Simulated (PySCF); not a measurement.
One of the candidates below gave these computed data.

All candidates are C7H4F2.

| technique | computed result |
| --- | --- |
| 13C NMR | chemical shifts (computed TMS as zero) by class: 139.5 (2 C), 138.7 (2 C), 121.6 (2 C), 109.2 (1 C) ppm [GIAO PBE0/pcSseg-1] |
| Polarisability | 76.2 au [PBE0/def2-SVPD] |
| Rotational structure | rotational constants A, B, C: 3.738, 1.220, 1.099 GHz [GFN2-xTB] |
| Triplet | lowest triplet excitation (Tamm–Dancoff): 4.07 eV [TDA PBE0/def2-SVPD] |
| Dipole | 3.64 D [PBE0/def2-SVPD] |
| UV, first state | lowest singlet excitation: 5.50 eV (226 nm, f = 0.029) [TDDFT PBE0/def2-SVPD] |
| 1H NMR | chemical shifts (computed TMS as zero) by class: 7.92 (2 H), 7.92 (2 H) ppm [GIAO PBE0/pcSseg-1] |
| UV, strongest line | among the 6 lowest singlet transitions: S3 at 6.19 eV (200 nm, f = 0.039) [TDDFT PBE0/def2-SVPD] |
| NMR, other nuclei | isotropic shieldings of nuclei other than C and H, by class: 259 (2 F) ppm [GIAO PBE0/pcSseg-1] |

Gas-phase values; electronic properties from PySCF, density fitting. Levels stand in brackets. Geometry: GFN2-xTB; no solvent, vibrations or thermal averaging. Each NMR value is the plain mean over a class of atoms that symmetry, rotation or inversion makes alike.

Question: Which candidate is it?
A. `Fc1cc(F)c2c(c1)C2`
B. `FC1(F)c2ccccc21`
C. `C#C/C=C(\F)C#CCF`

Answer: B. It is `FC1(F)c2ccccc21`. Numbering: `[F:1][C:2]1([F:3])[c:4]2[cH:5][cH:6][cH:7][cH:8][c:9]21`. Its formula, C7H4F2, gives 5 degrees of unsaturation: 2 rings and 3 π bonds in the structure found (Kekulé form). 7 carbons fall into 4 classes; from least to most shielded: aromatic CH carbon [C6/C7] (139.5 ppm, 2 C), substituted aromatic carbon [C4/C9] (138.7 ppm, 2 C), aromatic CH carbon [C5/C8] (121.6 ppm, 2 C), CF2 carbon [C2] (109.2 ppm). Hydrogen classes from least to most shielded: 2 H on 2 aromatic CH carbons, C5/C8 (7.92 ppm), 2 H on 2 aromatic CH carbons, C6/C7 (7.92 ppm). The other shieldings belong to: 259 ppm, fluorine of a CF2 group [F1/F3]. S1 is mainly HOMO→LUMO (weight 0.70); the largest Löwdin shares of the orbital it empties are 0.21 on each of 2 atoms of one kind (aromatic CH carbon) and 0.17 on each of 2 atoms of one kind (substituted aromatic carbon), of the orbital it fills 0.23 on each of 2 atoms of one kind (aromatic CH carbon) and 0.11 on each of 2 atoms of one kind (aromatic CH carbon). The optimised geometry has point group C2v and is an asymmetric top.

The others, at the same levels:
- `Fc1cc(F)c2c(c1)C2` fails: it has 7 carbon classes against 4; its computed 13C shifts are 175.1 (1 C), 160.6 (1 C), 141.0 (1 C), 110.9 (1 C), 106.8 (1 C), 105.9 (1 C), 26.8 (1 C) ppm, 1H shifts are 7.14 (1 H), 6.76 (1 H), 3.64 (2 H) ppm and rotational constant A is 2.475 GHz (against 3.738 GHz).
- `C#C/C=C(\F)C#CCF` fails: it has 7 carbon classes against 4; its computed 13C shifts are 161.6 (1 C), 104.6 (1 C), 102.0 (1 C), 100.6 (1 C), 90.3 (1 C), 79.5 (1 C), 73.7 (1 C) ppm, 1H shifts are 5.58 (2 H), 5.49 (1 H), 3.40 (1 H) ppm and rotational constant A is 5.164 GHz (against 3.738 GHz).

Timing: 5 timed runs behind this (inputs of 13 atoms) took 22 to 43 s of wall time each (median 34 s), on one thread of Intel Xeon Platinum 8488C (where recorded). Among them: PBE0/pcSseg-1 NMR shielding (3 runs), 22 to 35 s each; TDDFT PBE0/def2-SVPD, 34 s. The times give a sense of scale, and aren't a controlled comparison. Some hosts were shared with other jobs, which can slow a run.
